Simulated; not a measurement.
Values are calculated unless marked as measured or tabulated.
Valence configurations of Ds (all share [Rn]). Level of theory: Dirac Kohn-Sham, PBE, spin-unpolarised, spherical densities, finite nucleus; open shells fill j = l - 1/2 first; Fermi nuclear charge, rms radius 6.05 fm (estimated from 0.836 A^(1/3) + 0.57 fm) (a radial shooting solver on a logarithmic mesh with Libxc functionals). Energies are relative to 5f14 6d9 7s1; eigenvalues in eV.

valence	E (eV)	e(5f5/2)	e(5f7/2)	e(6d3/2)	e(6d5/2)	e(7p1/2)
5f14 6d9 7s1	0.000	-57.734	-52.378	-7.208	-4.812	-
5f14 6d9.5 7s0.5	1.621	-57.107	-51.752	-6.816	-4.465	-
5f14 6d8 7s1 7p1	2.986	-60.377	-55.020	-9.203	-6.661	-3.198
5f14 6d10	3.311	-56.519	-51.165	-6.451	-4.144	-
5f14 6d7 7s1 7p2	6.935	-63.077	-57.717	-11.161	-8.474	-4.036
5f13.5 6d9 7s1 7p0.5	26.002	-62.135	-56.708	-8.742	-6.147	-2.765
5f13.5 6d9 7s0.5 7p1	29.023	-62.760	-57.333	-9.301	-6.682	-3.087
5f13 6d10 7s1	50.175	-63.827	-58.330	-8.183	-5.538	-
5f13 6d9 7s1 7p1	53.961	-66.637	-61.138	-10.333	-7.541	-3.232
5f11.5 6d9 7s1 7p2.5	151.48	-81.378	-75.661	-16.105	-12.707	-5.137

A standard periodic table (an extrapolation for this element) lists [Rn] 5f14 6d9 7s1 as the ground configuration; this level of theory agrees among the configurations tried. The energies are those of spherical spin-averaged densities, not of single terms.

Run times: 10 timed runs behind this took 0.22 to 0.25 s of wall time each (median 0.24 s), on one thread (processor not recorded).
